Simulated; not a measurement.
Task: Neutral livermorium, 116 electrons, occupied as [Rn] 5f14 6d10 7s1 7p5 (a chosen configuration; the ground configuration is not known). All-electron calculation, scalar-relativistic Kohn-Sham, AM05, spin-polarised, spherical densities, finite nucleus; open shells are filled with parallel spins first (spin-orbit coupling, left out, can overturn this in heavy ions); Fermi nuclear charge, rms radius 6.12 fm (estimated from 0.836 A^(1/3) + 0.57 fm). Program: a radial shooting solver on a logarithmic mesh with Libxc functionals. Some entries of the table are withheld. Estimate them.

| orbital | occ. | eigenvalue (hartree) | r(max) (bohr) | <1/r> (bohr^-1) |
|---|---|---|---|---|
| 1s up | 1 | -7785.497 | 0.004752 | 206.2 |
| 1s down | 1 | -7785.495 | 0.004752 | 206.2 |
| 2s up | 1 | -1614.630 | 0.03189 | 48.62 |
| 2s down | 1 | -1614.629 | 0.03189 | 48.62 |
| 2p up | 3 | -1180.029 | 0.03034 | 32.96 |
| 2p down | 3 | -1180.028 | 0.03034 | 32.96 |
| 3s up | 1 | -436.9154 | 0.09309 | 17.12 |
| 3s down | 1 | -436.9145 | 0.09309 | 17.12 |
| 3p up | 3 | -321.5928 | 0.1030 | 12.92 |
| 3p down | 3 | -321.5919 | 0.1030 | 12.92 |
| 3d up | 5 | -256.7921 | 0.08573 | 11.53 |
| 3d down | 5 | -256.7913 | 0.08573 | 11.53 |
| 4s up | 1 | -127.4124 | 0.2067 | 7.453 |
| 4s down | 1 | -127.4113 | 0.2067 | 7.453 |
| 4p up | 3 | -90.16082 | 0.2348 | 5.900 |
| 4p down | 3 | -90.15959 | 0.2348 | 5.900 |
| 4d up | 5 | -65.56502 | 0.2380 | 5.254 |
| 4d down | 5 | -65.56372 | 0.2380 | 5.254 |
| 4f up | 7 | -43.41683 | 0.1997 | 4.881 |
| 4f down | 7 | -43.41560 | 0.1997 | 4.881 |
| 5s up | 1 | -34.57869 | 0.4098 | 3.550 |
| 5s down | 1 | -34.57681 | 0.4098 | 3.550 |
| 5p up | 3 | -22.02790 | 0.4750 | 2.846 |
| 5p down | 3 | -22.02577 | 0.4750 | 2.846 |
| 5d up | 5 | -12.93242 | 0.5213 | 2.436 |
| 5d down | 5 | -12.92976 | 0.5213 | 2.436 |
| 6s up | 1 | -7.11119 | 0.7995 | 1.651 |
| 6s down | 1 | -7.10708 | 0.7995 | 1.651 |
| 5f up | 7 | -4.70657 | 0.5661 | 2.020 |
| 5f down | 7 | -4.70337 | 0.5661 | 2.021 |
| 6p up | 3 | -3.55466 | 0.9732 | 1.265 |
| 6p down | 3 | -3.54788 | 0.9730 | 1.267 |
| 6d up | 5 | -1.05019 | 1.214 | 0.9259 |
| 6d down | 5 | -1.03015 | 1.210 | 0.9324 |
| 7s up | 1 | -0.86033 | 1.730 | 0.6672 |
| 7s down | 0 | -0.82031 | 1.721 | 0.6700 |
| 7p up | 3 | (1) | 2.433 | (2) |
| 7p down | 2 | (3) | 2.464 | (4) |

Result: 
(1) 7p up eigenvalue (hartree): -0.23335
(2) 7p up <1/r> (bohr^-1): 0.4350
(3) 7p down eigenvalue (hartree): -0.19926
(4) 7p down <1/r> (bohr^-1): 0.4226

The run behind this took 0.53 s on one thread of Arm Neoverse N1. The host was shared, so the time is rough.
